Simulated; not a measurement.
Charge is removed step by step from the 1s1/2 level of Th88+, starting from [He]. Calculated with a radial shooting solver on a logarithmic mesh with Libxc functionals: Dirac Kohn-Sham, BLYP, spin-unpolarised, spherical densities, finite nucleus; Fermi nuclear charge, rms radius 5.7848 fm. At the starting occupation the eigenvalue is -122967 eV. Estimate the energy to remove one whole electron from this level, the eigenvalue at the end, and how far E(n) bends from a straight line.

Answer. Delta-SCF 123799 eV; final eigenvalue -124618 eV; the deviation from the straight line is -206.711 eV at 0.5 electron removed, the largest on the grid computed. Slater's transition state (half an electron removed) gives 123803 eV. Integrating minus the eigenvalue over the occupation (Janak's theorem) gives 123799 eV. The mean slope of the eigenvalue, de/dn, is 1650 eV per electron. Ionisation energy of Th88+ in the NIST Atomic Spectra Database: 123091 eV (theoretical).

Beside tabulated values, note that spin-unpolarised runs miss the spin-polarisation part of the exchange energy of open shells.

Time and hardware: 9 timed runs behind this took 0.03 s of wall time each, on one thread (processor not recorded).
